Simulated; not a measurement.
Values are calculated unless marked as measured or tabulated.
Problem. Spin polarisation of the 7s1 shell in the lawrencium ion Lr2+. Start: [Rn] 5f14 7s(up 0.5, down 0.5); electrons of 7s are moved from spin down to spin up, other shells keep equal spins. Code: a radial shooting solver on a logarithmic mesh with Libxc functionals. Model: scalar-relativistic Kohn-Sham, PBE, spin-polarised, spherical densities, finite nucleus; Fermi nuclear charge, rms radius of each element as measured or else 0.836 A^(1/3) + 0.57 fm. Estimate the energy gained and the exchange splitting at a moment of 1 Bohr magnetons.

Solution. At moment 1 the spin-polarisation energy is -0.208 eV and the 7s exchange splitting 0.958 eV, that is 0.958 eV per Bohr magneton; E = -I m^2/4 would give I = 0.832 eV.

Cost: of two timed runs behind this, the shorter took 0.38 s of wall time and the longer 0.39 s, on one thread (processor not recorded).
